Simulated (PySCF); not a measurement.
From one molecule to another.

First species: C₄H₈NPSi.
Atom-mapped SMILES: `[CH3:1][n:2]1[cH:3][cH:4][p:5][c:6]1[SiH3:7]` (hydrogens: H8, H9, H10 on C1; H11 on C3; H12 on C4; H13, H14, H15 on Si7)

Second species: ClH5Si2.
SMILES: `[SiH3][SiH2]Cl`

Levels: CAM-B3LYP/def2-SVPD for dipole moment, HOMO energy, LUMO energy, HOMO–LUMO gap, static isotropic polarisability and electronic spatial extent ⟨r²⟩ about the centre of nuclear charge; TDDFT CAM-B3LYP/def2-SVPD for lowest singlet excitation; TDA CAM-B3LYP/def2-SVPD for lowest triplet excitation (Tamm–Dancoff); GFN2-xTB for rotational constant A and rotational constant C. Geometries: GFN2-xTB. All species are isolated and taken at one optimised geometry, non-relativistic unless stated; the electronic structure was computed with PySCF and density fitting.

Task: Which of the two has the higher dipole moment, and by how much?

Result: The first: 3.51 D against 1.44 D, a difference of 2.07 D.

Task: Which has the higher HOMO energy?

Result: The first: -7.52 eV against -9.71 eV, a difference of 2.19 eV.

Task: Which of the two has the higher rotational constant C, and by how much?

Result: The second: 1.975 GHz against 1.063 GHz, a difference of 0.912 GHz.

Task: Which of the two has the higher static isotropic polarisability, and by how much?

Result: The first: 104.2 au against 70.2 au, a difference of 34.0 au.

Task: Which has the higher HOMO–LUMO gap?

Result: The second: 10.12 eV against 8.04 eV, a difference of 2.08 eV.

Task: Which of the two has the higher rotational constant A, and by how much?

Result: The second: 11.510 GHz against 2.601 GHz, a difference of 8.909 GHz.

Task: Which of the two has the higher S1 energy, and by how much?

Result: The second: 6.64 eV against 5.25 eV, a difference of 1.39 eV.

Task: Which of the two has the higher ⟨r²⟩, and by how much?

Result: The first: 1105 bohr² against 615 bohr², a difference of 490 bohr².

On the first: S1 lies 2.79 eV below the HOMO–LUMO gap; its leading configuration is HOMO→LUMO, weight 0.92. The vertical singlet–triplet gap S1 − T1 is 1.84 eV (TDDFT singlet less Tamm–Dancoff triplet; S1: HOMO→LUMO, weight 0.92; T1: HOMO→LUMO, weight 0.95).

On the second: The dipole equals about 4.8 × 10⁻³⁰ C·m (1 D = 3.33564 × 10⁻³⁰ C·m). The 8 singlets span 6.64 to 8.50 eV, and their oscillator strengths add up to 0.45.

Time and hardware: of two timed runs behind this (TDDFT CAM-B3LYP/def2-SVPD; inputs of 8 to 15 atoms), the shorter took 6.5 s of wall time and the longer 50 s, on one thread of Arm Neoverse V1 (where recorded). Some hosts were shared with other jobs.
